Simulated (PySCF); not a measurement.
Results of a calculation; reference values are marked as such.
## GeBH2Cl2O4

The system: GeBH2Cl2O4, a small molecule (built as: Ge site whose three back bonds go to Cl, Cl, OB(OH)2; end group O); neutral, doublet. The structure, one conformer, was relaxed in the gas phase by PBE0-D3(BJ)/def2-SVP. No frequency run checks that it is a minimum.

SMILES: [O][Ge]([Cl])([Cl])[O]B(O)O

```
atom   x (Å)   y (Å)   z (Å)
 Ge1   1.587  -0.211  -0.007
 Cl2   1.905  -0.737   2.027
 Cl3   3.270   0.828  -0.781
  O4   0.190   0.853  -0.127
  B5  -1.064   0.295  -0.029
  O6  -2.183   1.053  -0.122
  O7  -1.128  -1.052   0.167
  O8   1.465  -1.632  -1.071
  H9  -1.979   1.983  -0.262
 H10  -2.021  -1.406   0.207
```

EPR values by unrestricted B3LYP, IGLO-III on B Cl O, def2-TZVP-core on Ge, pcH-1 on H (-core: s and p functions uncontracted, three tight s functions added).

Question: Predict g and the largest hyperfine couplings. Where does the spin sit?

Answer: g = 2.0038, 2.0057, 2.0468. The spin sits on O8 (98 %, bonded to 1 Ge) by Mulliken populations.
| atom | isotope | isotropic (MHz) | dipolar, principal values (MHz) |
| --- | --- | --- | --- |
| O8 | 17O | -41.6 | -269.4, 133.1, 136.3 |
| Ge1 | 73Ge | 23.7 | -0.4, -0.3, 0.7 |
| Cl3 | 35Cl | 1.6 | -10.3, -9.6, 19.8 |
| O7 | 17O | -10.6 | -4.6, 2.2, 2.3 |
| H10 | 1H | 0.8 | -2.5, -1.5, 4.0 |
| Cl2 | 35Cl | -1.3 | -2.0, -0.2, 2.3 |

Question: How do the isotropic couplings move with BHandHLYP?

Answer: O8 -41.6 to -64.1 MHz, Ge1 23.7 to 25.6 MHz, Cl3 1.6 to 2.5 MHz, O7 -10.6 to -9.1 MHz.

Hyperfine couplings lack scalar relativity, which matters from Cu on.

Run times: of two timed runs behind this (inputs of 10 atoms), the shorter took 7.6 min of wall time and the longer 8.1 min, on one thread of Arm Neoverse V1. The hosts were shared, so the times are rough.
